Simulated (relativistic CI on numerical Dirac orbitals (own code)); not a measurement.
## What each ingredient does to the levels of Hs X

Base calculation: Dirac-Coulomb-Breit CI, KLI orbitals optimised for each configuration, model QED, unscaled Slater integrals.

Configurations in the expansion (outside the closed core [Xe] 4f14 5d10): 5f¹³6s²6p⁶, 5f¹⁴6s²6p⁵, 5f¹³6s²6p⁵6d, 5f¹²6s²6p⁶6d, 5f¹⁴6s6p⁶, 5f¹³6s²6p⁵6f, 5f¹³6s6p⁶6d, 5f¹²6s²6p⁶7s, 5f¹³6s²6p⁵7s, 5f¹²6s²6p⁶5g, 5f¹³6s²6p⁵6g. Double excitations out of closed p, d and f shells are left out; levels of such configurations are missing from the list, as are those of other unlisted configurations, and high levels can miss mixing partners.

Variants: (1) configuration mixing switched off; (2) non-relativistic limit. Shifts of the energy above 5f¹⁴6s²6p⁵ ²P°3/2, in cm⁻¹, for the lowest level and the first level of each name with at least 55 % of one term (blank where a level changes its place among those of its configuration and J or its character, or is not in the variant):

```
              Level    Base   Δ(1)     Δ(2)
  5f¹⁴6s²6p⁵ ²P°3/2       0      0        0
  5f¹³6s²6p⁶ ²F°7/2   60383   -764  +172919
  5f¹³6s²6p⁶ ²F°5/2   96139   -752  +137164
  5f¹⁴6s²6p⁵ ²P°1/2  285870  +1424  -285870
 5f¹³6s²6p⁵6d ⁴D7/2  385976   -311  +151845
5f¹³6s²6p⁵6d ⁴I15/2  422476   -377  +128138
 5f¹³6s²6p⁵6d ⁴G5/2  424881    -98         
5f¹³6s²6p⁵6d ⁴H13/2  427704   -206         
 5f¹³6s²6p⁵6d ⁴D1/2  451673   +342
```

At this charge transitions that keep the count of f electrons are usually good to a few per cent. Levels and lines within the n = 5 or 6 shells can be off by up to 10 % or somewhat more, and those that change n by about 2 %, since core polarisation is missing. Levels that differ in their count of f electrons can be misplaced by several ten thousand cm⁻¹, since the correlation energy of f electrons is missing or only estimated; rates across such gaps can be off by orders of magnitude. The computed lowest level isn't the tabulated ground level, which NIST ASD gives as 5f13 2F°7/2; for such ions that label comes from theory and may be the wrong one.

Ionisation energy from one configuration of each of the two ions, the ground ones as tabulated or assumed: base 178.583 eV. The NIST ASD value (theoretical) is 173.9 ± 2.2 eV. The gap of more than 2 % comes from missing correlation, or from a tabulated value that is itself an estimate.

LS names give the leading component of a level, which can be under half, so a name can repeat, a term be missing and a line seem to break the LS rules.

Time and hardware: 3 timed runs behind this took 1 to 1.4 s of wall time each, on one thread of Arm Neoverse V2. The hosts were shared, so the times are rough.
